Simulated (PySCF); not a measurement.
Frontier levels across methods

Compound: pivaloyl fluoride, C5H9FO.
Z-matrix (Å and degrees, PBE0-D3(BJ)/def2-SVP geometry), rows numbered from 1:
```
C 
C   1  1.5250
C   2  1.5347  1  110.77
C   2  1.5352  1  110.78  3   122.23
C   2  1.5131  1  108.69  3  -119.08
O   5  1.1833  2  128.67  1    -0.84
F   5  1.3465  2  111.39  1   179.41
H   1  1.0993  2  111.21  3   177.90
H   1  1.1002  2  109.86  3   -62.00
H   1  1.0995  2  111.19  3    58.03
H   3  1.1006  2  109.44  1    60.95
H   3  1.1008  2  111.31  1   -58.22
H   3  1.0990  2  111.38  1  -179.31
H   4  1.1007  2  111.30  1    58.00
H   4  1.0991  2  111.32  1   179.05
H   4  1.1005  2  109.45  1   -61.25
```

Basis pcSseg-1 throughout (PySCF), one geometry. Isolated species at its PBE0-D3(BJ)/def2-SVP geometry, gas phase.

How do the orbital energies, the gap and the dipole change with the method?

| method | kind | HOMO (eV) | LUMO (eV) | gap (eV) | μ (D) | SCF cycles |
| --- | --- | --- | --- | --- | --- | --- |
| BP86 | GGA | -7.10 | -1.51 | 5.58 | 2.89 | 15 |
| KT3 | GGA | -7.12 | -1.33 | 5.79 | 2.85 | 16 |
| KT2 | GGA | -7.14 | -1.37 | 5.77 | 2.90 | 16 |
| LDA | LDA | -7.18 | -1.71 | 5.47 | 2.95 | 15 |
| B3LYP | global hybrid | -8.39 | -0.54 | 7.85 | 3.00 | 14 |
| CAM-B3LYP | range-separated hybrid | -10.13 | 0.98 | 11.11 | 3.05 | 14 |

The HOMO spans 3.03 eV, from BP86 down to CAM-B3LYP, and the gap runs from 5.47 eV (LDA) to 11.11 eV (CAM-B3LYP). The dipole ranges from 2.85 D (KT3) to 3.05 D (CAM-B3LYP). This basis has no diffuse functions.

Wall-clock times with 16 atoms in the input: B3LYP/pcSseg-1 NMR shielding, 27 s; CAM-B3LYP/pcSseg-1 NMR shielding, 37 s; LDA/pcSseg-1 NMR shielding, 46 s; BP86/pcSseg-1 NMR shielding, 54 s; KT3/pcSseg-1 NMR shielding, 55 s; KT2/pcSseg-1 NMR shielding, 56 s. They ran on one thread of Intel Xeon Platinum 8175M. Each time covers all that its run computed. The hosts were shared with other jobs.
